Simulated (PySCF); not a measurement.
Predicted microwave data (PBE0-D3(BJ)/def2-SVP geometry optimisation, gas phase (PySCF)) for one isomer of C4H11NSi:

* Rotational constants: A = 6326, B = 1892, C = 1564 MHz
* Dipole components: |μa| = 1.36 D, |μb| = 0.02 D, |μc| = 0.02 D
* Inertial defect: -23.91 u·Å²
* κ: -0.86

Question: Which structure is it? (One computed conformer of each.)
A. SiH3(pyrrolidide) (`[H][Si]([H])([H])N1CCCC1`)
B. `[CH2:1]=[CH:2][CH2:3][N:4]([CH3:5])[SiH3:6]` with C1–C2–C3–N4 12°, C2–C3–N4–C5 79°
C. `[NH2:1][SiH2:2][CH:3]1[CH2:4][CH2:5][CH2:6]1` with H–N1–Si2–C3 161° and -60°, N1–Si2–C3–C4 -163°, Si2–C3–C4–C5 100°, C3–C4–C5–C6 16°, C4–C5–C6–C3 -17°, Si2–C3–C6–C5 -99°

Answer: A. It is [H][Si]([H])([H])N1CCCC1, an asymmetric top, point group C1. The candidates at the same level (rigid rotor, commonest isotopes):

```csv
SMILES,A (MHz),B (MHz),C (MHz),μa (D),μb (D),μc (D),Δ (u·Å²),point group,rotor
[H][Si]([H])([H])N1CCCC1,6326,1892,1564,1.36,0.02,0.02,-23.91,C1,asymmetric top
N[SiH2]C1CCC1,5844,1762,1573,0.76,0.47,0.69,-52.00,C1,near-prolate asymmetric top
C=CCN(C)[SiH3],4432,1748,1586,0.47,0.52,0.52,-84.55,C1,asymmetric top
```

`C=CCN(C)[SiH3]` has A 30 % too low; `N[SiH2]C1CCC1` has A 8 % too low. No structure here is proved a minimum.

Time and hardware: 3 timed runs behind this (PBE0-D3(BJ)/def2-SVP geometry optimisation; inputs of 17 atoms) took 80 s to 3.6 min of wall time each, on one thread of AMD EPYC (where recorded). Some hosts were shared, so the times are rough.
